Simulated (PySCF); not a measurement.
# C₆ coefficients of unlike pairs at TPSSh

Calculated with PySCF 2.14 from the dipole response of each species, C₆(A,B) = (3/π) ∫ α_A(iu) α_B(iu) du, in atomic units, from isotropic polarisabilities. For ions this is the dispersion term alone; charge-induced terms of lower order in 1/R come first.

```tsv
species	configuration	basis	relativity	α (bohr³)	C₆ (like pair)
Cd⁺	[Kr] 4d10 5s1 (2S)	x2c-QZVPPall with one added diffuse shell each of s, p, d, f, g type (14s9p8d5f3g)	spin-free X2C	23.98	143.7
Rn	[Rn] (1S)	aug-cc-pwCVTZ-PP with ECP60MDF (8s7p6d4f1g)	core potential	34.55	430.6
Ar³⁺	[Ne] 3s2 3p3 (4S)	aug-cc-pCVTZ-DK (8s7p5d3f)	spin-free X2C	3.609	9.875
```

(1) Estimate C₆ for Ar³⁺ with Rn.

No spin-orbit coupling is included.

The other pairs:

| pair | C₆ |
| --- | --- |
| Rn, Cd⁺ | 246.5 |
| Ar³⁺, Cd⁺ | 35.05 |

## Answers

(1) The integral gives 62.10. The combination rule 2 C_A C_B / (C_A α_B/α_A + C_B α_A/α_B) gives 60.96 and the geometric mean 65.21.
